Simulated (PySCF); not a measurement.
Ground-state electric properties of a mixed set of molecules.

All values: B3LYP/def2-SVPD (PySCF) at PBE0-D3(BJ)/def2-SVP geometries, gas phase, one conformer each. Core orbitals are frozen in the response; Δα² is half the sum of the squared differences of the principal polarisabilities. The calculation is non-relativistic, for arsenic too. Dipoles and anisotropies that the point group forbids are given as zero.

Problem. Rank by HOMO energy, lowest first.
A. `CC#CB(Cl)Cl`
B. `[MgH2]`
C. `[O-][N+](C(C)(C)C)=O`
D. `N#C[C@@H]1CCC[S@](=O)C1`

Solution. C (-8.34 eV), A (-7.82 eV), B (-7.06 eV), D (-6.89 eV).

Problem. Rank by dipole moment, lowest first.
A. `[N:1]#[C:2][C@@H:3]1[CH2:4][CH2:5][CH2:6][S@:7](=[O:8])[CH2:9]1` with C2–C3–C4–C5 178°, C3–C4–C5–C6 59°, C4–C5–C6–S7 -64°, C5–C6–S7–O8 167°
B. `[CH2:1]=[C:2]([CH3:3])[AlH2-:4][AsH3+:5]` with C1–C2–Al4–As5 95°
C. `B(C#CC)(Cl)Cl`
D. `[H][Mg][H]`
E. `CC(C)(C)[N+](=O)[O-]`

Solution. D (0.00 D), C (3.21 D), B (3.39 D), E (3.85 D), A (4.66 D).

All values together:

```tsv
SMILES	formula	μ (D)	HOMO (eV)	LUMO (eV)	α (Å³)	Δα (Å³)	electrons	α per electron (Å³)	ΔSCF removal energy (eV)
CC(C)(C)[N+](=O)[O-]	C4H9NO2	3.85	-8.34	-2.06	9.85	1.49	56	0.176	10.84
C=[C](C)[AlH2-][AsH3+]	C3H10AlAs	3.39	-6.89	-0.75	15.63	2.77	74	0.211	–
[H][Mg][H]	MgH2	0.00	-7.06	-0.90	5.03	1.10	14	0.359	–
CC#CB(Cl)Cl	C3H3BCl2	3.21	-7.82	-2.26	12.20	8.29	60	0.203	10.00
N#C[C@@H]1CCC[S@](=O)C1	C6H9NOS	4.66	-6.89	-0.45	14.46	5.43	76	0.190	–
```

Conformers: `[CH2:1]=[C:2]([CH3:3])[AlH2-:4][AsH3+:5]` with C1–C2–Al4–As5 95°; `[N:1]#[C:2][C@@H:3]1[CH2:4][CH2:5][CH2:6][S@:7](=[O:8])[CH2:9]1` with C2–C3–C4–C5 178°, C3–C4–C5–C6 59°, C4–C5–C6–S7 -64°, C5–C6–S7–O8 167°.

A dash marks a removal energy that wasn't run or isn't settled.

Cost: 5 timed runs behind this (TDDFT B3LYP/def2-SVPD; inputs of 3 to 18 atoms) needed 0.6 s to 3.3 min of wall time each (median 73 s), on one thread of Intel Xeon 6975P-C or Intel Xeon Platinum 8488C (where recorded). Some hosts were shared with other jobs.
